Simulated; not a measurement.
Values are calculated unless marked as measured or tabulated.
The berkelium ion Bk+, configuration [Hg] 5f10 6p5 7s1 (not the ground configuration). Code: a radial shooting solver on a logarithmic mesh with Libxc functionals. Model: Dirac Kohn-Sham, BP86, spin-unpolarised, spherical densities, point nucleus; open shells fill j = l - 1/2 first.

Unscreened Slater integrals over Kohn-Sham orbitals (cm^-1). Large and small components are both included. Empty in this configuration: 6d3/2.

\begin{tabular}{lr}
integral & value \\ \hline
F0(5f7/2,5f7/2) & 154920 \\
F2(5f7/2,5f7/2) & 74267 \\
F4(5f7/2,5f7/2) & 47723 \\
F6(5f7/2,5f7/2) & 34780 \\
F0(5f7/2,7s1/2) & 68671 \\
G3(5f7/2,7s1/2) & 4952.0 \\
F0(5f7/2,5f5/2) & 158130 \\
F2(5f7/2,5f5/2) & 76035 \\
F4(5f7/2,5f5/2) & 48932 \\
G2(5f7/2,5f5/2) & 75922 \\
G4(5f7/2,5f5/2) & 48876 \\
G6(5f7/2,5f5/2) & 35649 \\
F0(5f7/2,6p3/2) & 124450 \\
F2(5f7/2,6p3/2) & 54161 \\
G2(5f7/2,6p3/2) & 37007 \\
G4(5f7/2,6p3/2) & 26756 \\
F0(5f7/2,6d3/2) & 85100 \\
F2(5f7/2,6d3/2) & 26559 \\
G3(5f7/2,6d3/2) & 12499 \\
G5(5f7/2,6d3/2) & 9100.0 \\
F0(7s1/2,7s1/2) & 54777 \\
F0(7s1/2,5f5/2) & 68969 \\
G3(7s1/2,5f5/2) & 4471.3 \\
F0(7s1/2,6p3/2) & 66604 \\
G1(7s1/2,6p3/2) & 8698.8 \\
F0(7s1/2,6d3/2) & 59391 \\
G2(7s1/2,6d3/2) & 24354 \\
F0(5f5/2,5f5/2) & 161490 \\
F2(5f5/2,5f5/2) & 77978 \\
F4(5f5/2,5f5/2) & 50276 \\
F0(5f5/2,6p3/2) & 126040 \\
F2(5f5/2,6p3/2) & 53920 \\
G2(5f5/2,6p3/2) & 35565 \\
G4(5f5/2,6p3/2) & 25920 \\
F0(5f5/2,6d3/2) & 85654 \\
F2(5f5/2,6d3/2) & 25779 \\
G1(5f5/2,6d3/2) & 16457 \\
G3(5f5/2,6d3/2) & 11510 \\
F0(6p3/2,6p3/2) & 111310 \\
F2(6p3/2,6p3/2) & 60517 \\
F0(6p3/2,6d3/2) & 81422 \\
F2(6p3/2,6d3/2) & 36822 \\
G1(6p3/2,6d3/2) & 40782 \\
G3(6p3/2,6d3/2) & 25058 \\
F0(6d3/2,6d3/2) & 67596 \\
F2(6d3/2,6d3/2) & 34530 \\
\end{tabular}

Timing: the calculation behind this took 0.26 s (wall time) on one thread (processor not recorded).
